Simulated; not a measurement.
Isolated molecules relaxed with PBE0-D4/def2-TZVP; ΔE leaves out vibrations. CBS: MP2 limit from def2 TZ/QZ plus the TZ coupled-cluster correction, frozen cores. Each species was taken in one conformer, which may not be the lowest.

Reaction (cleavage of the Si–B bond): `C[SiH2]B(C)C` + `CBS` → `CBS[SiH2]C` + `CBC`

`C[SiH2]B(C)C`:

```xyz
16

C    -2.186   -0.611    1.022
Si   -0.609   -1.215    0.195
B     0.709    0.243   -0.315
C     2.160   -0.161   -0.728
C     0.281    1.746   -0.322
H    -2.862   -1.438    1.245
H    -1.959   -0.099    1.961
H    -2.715    0.095    0.377
H    -0.968   -1.956   -1.057
H     0.060   -2.219    1.080
H     2.731   -0.134    0.215
H     2.650    0.555   -1.396
H     2.279   -1.173   -1.119
H     1.114    2.455   -0.304
H    -0.227    1.890   -1.290
H    -0.457    2.022    0.435
```

`CBS`:

Z-matrix (Å, degrees):
```
C
B 1 1.558
H 1 1.096 2 109.5
H 1 1.096 2 109.6 3 115.0
H 1 1.092 2 115.2 3 -122.5
S 2 1.782 1 119.7 3 122.5
H 2 1.195 1 121.8 3 -57.5
H 6 1.343 2 98.9 1 -180.0
```

`CBS[SiH2]C`:

Z-matrix (Å, degrees):
```
C
B 1 1.557
H 1 1.097 2 109.6
H 1 1.091 2 115.0 3 -122.8
H 1 1.097 2 109.4 3 114.8
S 2 1.790 1 120.8 3 123.6
H 2 1.200 1 120.5 3 -56.7
Si 6 2.155 2 99.8 1 -179.2
C 8 1.863 6 111.3 2 68.9
H 8 1.485 6 108.9 2 -53.9
H 8 1.486 6 105.5 2 -170.8
H 9 1.093 8 110.4 6 178.8
H 9 1.092 8 110.7 6 58.7
H 9 1.092 8 110.5 6 -61.4
```

`CBC`:

Z-matrix (Å, degrees):
```
C
B 1 1.558
H 1 1.093 2 113.7
H 1 1.102 2 105.5 3 114.6
H 1 1.092 2 115.1 3 -128.0
C 2 1.557 1 123.5 3 143.0
H 2 1.204 1 118.3 3 -36.9
H 6 1.102 2 105.4 1 -101.6
H 6 1.093 2 113.8 1 143.8
H 6 1.093 2 115.0 1 15.7
```

```tsv
level	ΔE (kJ/mol)
MP2/def2-TZVPP	-87.2
CCSD/CBS(def2)	-80.5
```

What does CCSD(T)/CBS give? (An estimate is asked.)

The calculation gave: -80.4 kJ/mol. The listed levels differ from it by -6.8, -0.1 kJ/mol.

Largest T1 diagnostic among the species: 0.013.

From PBE to PBE0 (25 % exact exchange), in def2-TZVPP and without D4, ΔE moves by −4.7 kJ/mol.

CCSD(T)/CBS has its own doubt, a few kJ/mol and more with outer-core shells, so smaller differences from it don't rank the levels.

Wall-clock times of runs on species here (8 to 16 atoms): PBE0-D4/def2-TZVPP single point (4 runs), 2.2 to 3.8 s each; PBE0-D4/def2-TZVP relaxation (4 runs), 16 to 95 s each; PBE0-D4/def2-TZVP vibrational analysis (3 runs), 62 s to 4.5 min each; CCSD(T)/def2-TZVPP single point (4 runs), 24 s to 16 min each. They ran on 2 to 4 threads of Arm Neoverse V2 (where recorded). Some hosts were shared, so the times are rough. The program was a development build.
